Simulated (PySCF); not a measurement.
From one molecule to another.

First species: C3H4Cl2.
InChI=1S/C3H4Cl2/c1-3(5)2-4/h2H,1H3/b3-2+

Second species: C4H4BF3.
SMILES: `F/C=C1/C[C@@H]1B(F)F`

Levels: wB97X-D/def2-SVPD for dipole moment, HOMO energy, LUMO energy, HOMO–LUMO gap, static isotropic polarisability and electronic spatial extent ⟨r²⟩ about the centre of nuclear charge; TDDFT wB97X-D/def2-SVPD for lowest singlet excitation; TDA wB97X-D/def2-SVPD for lowest triplet excitation (Tamm–Dancoff); ΔSCF wB97X-D/def2-SVPD for vertical ionisation energy; PBE0-D3(BJ)/def2-SVP for rotational constant A and rotational constant C. Geometries: PBE0-D3(BJ)/def2-SVP. Each species is one conformer at its optimised geometry, gas phase, non-relativistic unless stated. Electronic properties by PySCF.

The conformers computed, where there is a choice (atom-mapped SMILES and torsion angles):
- `[F:1]/[CH:2]=[C:3]1/[CH2:4][C@@H:5]1[B:6]([F:7])[F:8]`: C4–C5–B6–F7 -27°

| property | column X | column Y |
| --- | --- | --- |
| dipole moment | 0.76 D | 2.77 D |
| HOMO energy | -9.02 eV | -9.47 eV |
| LUMO energy | 1.28 eV | 1.50 eV |
| HOMO–LUMO gap | 10.30 eV | 10.97 eV |
| lowest singlet excitation | 5.96 eV | 6.70 eV |
| lowest triplet excitation (Tamm–Dancoff) | 3.96 eV | 4.43 eV |
| static isotropic polarisability | 66.4 au | 60.3 au |
| vertical ionisation energy | 9.34 eV | 9.82 eV |
| electronic spatial extent ⟨r²⟩ about the centre of nuclear charge | 826 bohr² | 1012 bohr² |
| rotational constant A | 7.667 GHz | 2.990 GHz |
| rotational constant C | 1.278 GHz | 1.124 GHz |

**Question.** Which column belongs to which species?

**Answer.** Column X is the first species and column Y the second. The first has 9 atoms and 56 electrons, the second 12 and 60.

**Question.** How does each property change from the first species to the second?

**Answer.** dipole moment +2.01 D; HOMO energy -0.45 eV; LUMO energy +0.22 eV; HOMO–LUMO gap +0.67 eV; lowest singlet excitation +0.74 eV; lowest triplet excitation (Tamm–Dancoff) +0.47 eV; static isotropic polarisability -6.1 au; vertical ionisation energy +0.48 eV; electronic spatial extent ⟨r²⟩ about the centre of nuclear charge +186 bohr²; rotational constant A -4.677 GHz; rotational constant C -0.154 GHz.

On the first: In wavenumbers S1 is 48100 cm⁻¹ (1 eV = 8065.54 cm⁻¹). The vertical singlet–triplet gap S1 − T1 is 2.00 eV (TDDFT singlet less Tamm–Dancoff triplet; S1: HOMO→LUMO+1, weight 0.91; T1: HOMO→LUMO, weight 0.92).

On the second: No computed singlet falls in the visible range (750 to 380 nm, 1.65 to 3.26 eV); S1 lies 3.44 eV above its blue end. S1 lies 4.27 eV below the HOMO–LUMO gap; its leading configuration is HOMO→LUMO, weight 0.59.

Wall-clock times with 9 to 12 atoms in the input: TDDFT wB97X-D/def2-SVPD (2 runs), 45 to 98 s each; PBE0-D3(BJ)/def2-SVP geometry optimisation (2 runs), 27 s to 2.3 min each. They ran on one thread (processor not recorded). Each time covers all that its run computed.
